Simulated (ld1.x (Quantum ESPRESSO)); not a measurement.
# PBE PAW dataset for Be, scalar-relativistic all-electron reference.

The input file (ld1.x (Quantum ESPRESSO) 7.5):

```
&input
   title='Be', zed=4., rel=1, dft='PBE', iswitch=3,
   config='[He] 2s1 2p0 3d-2',
   nld=3, rlderiv=4.95, eminld=-11.0, emaxld=5.0, deld=0.04
 /
 &inputp
   pseudotype=3, lpaw=.true., tm=.true., lloc=-1, rcloc=2.50,
   nlcc=.false.,
   which_augfun='PSQ', rmatch_augfun_nc=.true.,
   file_pseudopw='Be.UPF', file_wfcaegen='ae.wfc', file_wfcncgen='nc.wfc', file_beta='beta', file_chi='chi', file_wfcusgen='us.wfc'
 /
6
1S  1  0   2.00   0.00  0.65  0.70  0.0
2S  2  0   1.00   0.00  0.65  0.70  0.0
2P  2  1   0.00   0.00  3.75  4.55  0.0
2P  2  1   0.00   0.70  3.75  4.55  0.0
3D  3  2  -2.00  -0.20  3.60  4.15  0.0
3D  3  2  -2.00   2.25  3.60  4.15  0.0
 &test
   configts(1)='1s2 2s1 2p0'
 /
```

Command:

```bash
ld1.x < Be.in > Be.out
```

Output (shortened: banner, matrices, multipoles, cross overlaps and the repeated all-electron block are left out):

```
Program LD1 v.7.5
     --------------------------- All-electron run ----------------------------

     Be
     scalar relativistic calculation

     atomic number is  4.00
     dft =PBE   lsd =0 sic =0 latt =0  beta=0.20 tr2=1.0E-14
     Exchange-correlation= PBE
                           (   1   4   3   4   0   0   0)
     mesh =1041 r(mesh) = 100.85720 a.u. xmin = -7.00 dx = 0.01250
     1 Ry =  13.60569312 eV, c = 137.03599908

     n l     nl                  e(Ry)          e(Ha)          e(eV)
     1 0     1S 1( 2.00)        -8.6573        -4.3286      -117.7882
     2 0     2S 1( 1.00)        -1.0070        -0.5035       -13.7005
     2 1     2P 1( 0.00)        -0.7186        -0.3593        -9.7764

     final scf error:  3.8E-16 reached in  19 iterations

     Etot =     -28.563987 Ry,     -14.281994 Ha,    -388.632846 eV

     Ekin =      28.464209 Ry,      14.232105 Ha,     387.275299 eV
     Encl =     -63.660355 Ry,     -31.830177 Ha,    -866.143250 eV
     Eh   =      11.624218 Ry,       5.812109 Ha,     158.155546 eV
     Exc  =      -4.992060 Ry,      -2.496030 Ha,     -67.920442 eV

     normalization and overlap integrals

     s(1S/1S) =  1.000000  <r> =   0.4198  <r2> =    0.2403  r(max) =   0.2661
     s(2S/2S) =  1.000000  <r> =   2.2895  <r2> =    6.1753  r(max) =   1.8940
     s(2P/2P) =  1.000000  <r> =   2.3939  <r2> =    7.0048  r(max) =   1.8940

     ------------------------ End of All-electron run ------------------------

     --------------------- Generating PAW atomic setup --------------------

      Generating local potential from pseudized AE potential:
      Matching radius rcloc =   2.5000

      Local pseudo, rcloc= 2.494 Estimated cut-off energy=     3.69 Ry

      Computing core charge for PAW:
      Integrated core pseudo-charge :   0.00
      Wfc-us  1S rcutus= 0.697  Estimated cut-off energy=   102.55 Ry
      Wfc-us  2S rcutus= 0.697  Estimated cut-off energy=   209.63 Ry
      Wfc-us  2P rcutus= 4.544  Estimated cut-off energy=     4.10 Ry
      Wfc-us  2P rcutus= 4.544  Estimated cut-off energy=     5.06 Ry
      Wfc-us  3D rcutus= 4.111  Estimated cut-off energy=     6.37 Ry
      Wfc-us  3D rcutus= 4.111  Estimated cut-off energy=     7.60 Ry

     Required augmentation: PSQ   radius:    4.550000

     Q pseudized with Bessel functions
     Expected ecutrho=     816.9766 due to l1=  0   l2=  2

     Estimated PAW energy =  -28.563988 Ryd

     ------------------- End of pseudopotential generation -------------------

     Computing logarithmic derivative in   4.92821

       Warning: n=1, l=0 expected 0 nodes, found 1
       Setting wfc to zero for this iteration
       (This warning will only be printed once per wavefunction)

     Computing logarithmic derivative in   4.92821
     Computing the partial wave expansion
     R is outside the sphere for l=    0 j= 0.00
     R is outside the sphere for l=    0 j= 0.00
     R is outside the sphere for l=    1 j= 0.00
     R is outside the sphere for l=    1 j= 0.00
     R is outside the sphere for l=    2 j= 0.00
     R is outside the sphere for l=    2 j= 0.00

     ---------------------- Testing the pseudopotential ----------------------

     Be
     scalar relativistic calculation

     atomic number is  4.00   valence charge is  4.00
     dft = SLA  PW   PBX  PBC   lsd =0 sic =0 latt =0  beta=0.20 tr2=1.0E-14
     mesh =1041 r(mesh) = 100.85720 xmin = -7.00 dx = 0.01250

     n l     nl             e AE (Ry)        e PS (Ry)    De AE-PS (Ry)
     1 0     1S   1( 2.00)       -8.65727       -8.65722       -0.00005
     2 0     2S   1( 1.00)       -1.00697       -1.00697       -0.00000
     2 1     2P   1( 0.00)       -0.71855       -0.71855       -0.00001

     eps = 9.2E-16  iter =  4

     Etot =     -28.563987 Ry,     -14.281994 Ha,    -388.632846 eV
     Etotps =   -28.563989 Ry,     -14.281994 Ha,    -388.632863 eV

     Ekin =      28.464689 Ry,      14.232344 Ha,     387.281823 eV
     Encl =     -63.660914 Ry,     -31.830457 Ha,    -866.150861 eV
     Ehrt =      11.624345 Ry,       5.812172 Ha,     158.157271 eV
     Ecxc =      -4.992108 Ry,      -2.496054 Ha,     -67.921095 eV

     ---------------------- End of pseudopotential test ----------------------
```

Generation and configuration tests took about 1.4 s on one core of a shared server CPU.
